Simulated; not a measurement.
Values are calculated unless marked as measured or tabulated.
Species: Mn3+. Configuration: [Ar] 3d4 (the NIST ground configuration). Code: a radial shooting solver on a logarithmic mesh with Libxc functionals. Model: scalar-relativistic Kohn-Sham, PBE, spin-unpolarised, spherical densities, finite nucleus; Fermi nuclear charge, rms radius 3.7057 fm.

X-ray form factor f0, the Fourier transform of the density (f0(0) = 22):

sin(theta)/lambda (1/angstrom)  f0 (electrons)
0.05                                    21.757
0.1                                     21.061
0.15                                    19.998
0.2                                     18.684
0.25                                    17.241
0.3                                     15.774
0.4                                     13.057
0.5                                     10.876
0.6                                      9.276
0.8                                      7.378
1                                        6.356
1.25                                     5.394
1.5                                      4.486
2                                        2.964

Timing: the run behind this took 0.07 s of wall time on one thread (processor not recorded).
